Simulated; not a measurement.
# Reading a saddle point

A first-order saddle point of GaSiNH₈, closed shell, PBE0-D4/def2-TZVP, with one imaginary mode of 1380i cm⁻¹:

```
atom    x (Å)    y (Å)    z (Å)
 Ga1  -0.4461   0.1301  -1.2463
 Si2   0.5126  -1.2461   0.9372
  H3   0.7393  -0.0285  -2.2482
  H4  -1.8962  -0.4372  -1.3435
  H5   0.1089   0.4693   0.5287
  N6  -0.2978   1.7111  -0.0992
  H7   1.9388  -1.1902   1.3646
  H8  -0.3316  -1.5477   2.1272
  H9   0.3869  -2.4169   0.0124
 H10  -1.1345   2.1578   0.2493
 H11   0.4200   2.3983  -0.2822
```

Computed with an electronic-structure code (basis: def2-TZVPP and def2-QZVPP); correlated methods freeze the cores. Filled d shells of the heavier atoms are correlated. The def2 sets are not built for correlating such inner shells, so the correlated values are less sure here. Extrapolation: Hartree–Fock as exp(−7.88 √X), correlation as X^−2.97.

Which contacts change along the imaginary mode, and what lies on either side? (A judgement: the text doesn't fix the answer.)

By the calculation: The step is GaSiH₅ ([SiH3][GaH2]) + NH₃ → GaNH₄ ([NH2][GaH2]) + SiH₄, with the molecules in contact on both sides. Shortening one way: Ga1–N6, Si2–H5; lengthening the same way: Ga1–Si2, H5–N6.
```
   pair  one side (Å)  saddle (Å)  other side (Å)
 Ga1–N6          2.15        1.96            1.82
 Si2–H5          3.58        1.81            1.49
Ga1–Si2          2.42        2.75            3.57
  H5–N6          1.01        1.45            3.25
```

Which side is lower, and how far does the saddle lie above each? (An estimate is asked for; the value comes from the calculation.)

By the calculation: The side with Ga1–Si2, H5–N6 short is lower by 53.0 kJ/mol; the saddle lies 188.8 kJ/mol above it and 135.9 kJ/mol above the other (CCSD(T) at an estimated basis limit (MP2 extrapolated from triple and quadruple zeta, plus CCSD(T) − MP2 in triple zeta); electronic energies).

No T1 diagnostic of these runs exceeds 0.014. The end structure is not quite a true minimum (one mode of 53i cm⁻¹).

Labels in which every atom is bracketed show which atoms are joined, not bond orders.

For scale, one of the runs: CCSD(T)/def2-TZVPP, 233 basis functions, launched by `dft run in.yaml --threads 4 --pin off --events-out ev --progress --plain --max-ram 9574MiB`. The run took 98 s on 4 CPU threads of an Arm Neoverse V2 (shared host), with 3.9 GiB of host memory at its peak.
